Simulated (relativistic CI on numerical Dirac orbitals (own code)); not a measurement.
**One change at a time: Pu LXXXI**

Base calculation: Dirac-Coulomb-Breit CI, KLI orbitals optimised for each configuration, a model potential for QED, unscaled Slater integrals.

Configuration list (outside the closed core [Ne]): 3s²3p², 3s²3p3d, 3s3p³, 3s²3d², 3p⁴, 3s3p²3d, 3p²3d², 3s3p3d², 3p³3d, 3s²3d4s, 3s²3d4p, 3s²3p4s, 3s3p3d4s, 3p³4s, 3s²3p4p, 3s3p3d4p, 3p³4p, 3s²3p4d, 3s²3p4f, 3p²3d4s, 3s3p²4s, 3p²3d4p, 3s3p²4p, 3s3p²4d, 3s3p²4f, 3s²4s², 3s²3p5s, 3s²4s4p, 3s²3p5p, 3s²3p5d, 3s²3p5f, 3s²4p², 3s²3p5g, 3s3p4s², 3s3p4s4p, 3s3p²5s. Levels of other configurations are missing.

Variants: (1) configuration mixing switched off. Shifts of the energy above 3s²3p² ³P0, in eV, for the lowest level and the first level of each name with at least 55 % of one term (blank where a level changes its place among those of its configuration and J or its character, or is not in the variant):

| Level | Base | Δ(1) |
| --- | --- | --- |
| 3s²3p² ³P0 | 0.00 | 0.00 |
| 3s²3p² ³P1 | 1151.47 | +0.18 |
| 3s²3p² ¹D2 | 1163.22 | +0.78 |
| 3s²3p3d ³F°2 | 1448.91 | -1.81 |
| 3s²3p² ³P2 | 2325.76 | +3.82 |
| 3s²3p² ¹S0 | 2353.49 | +5.53 |
| 3s3p³ ³D°3 | 2568.02 | +5.68 |
| 3s3p³ ³P°0 | 2579.47 | +18.60 |
| 3s²3p3d ³P°0 | 2667.13 | -16.53 |
| 3s3p²3d ⁵D0 | 2828.91 | -0.94 |
| 3s²3p3d ³F°4 | 2864.27 | +1.02 |
| 3s²3p3d ³D°3 | 2905.98 | -1.28 |
| 3s²3p3d ¹P°1 | 2921.66 | -0.94 |
| 3s3p²3d ³G5 | 3104.87 | -3.32 |

At this charge energies of transitions that change n are usually good to better than 1 %, and those within a shell (Δn = 0) to a few per cent.

Ionisation energy from one configuration of each of the two ions, the ground ones as tabulated or assumed: base 12063 eV. The NIST ASD value (theoretical) is 12060 ± 150 eV.

LS names give the leading component of a level, which can be under half, so a name can repeat, a term be missing and a line seem to break the LS rules.

Timing: two timed runs behind this took 1.7 s of wall time each, on one thread (processor not recorded).
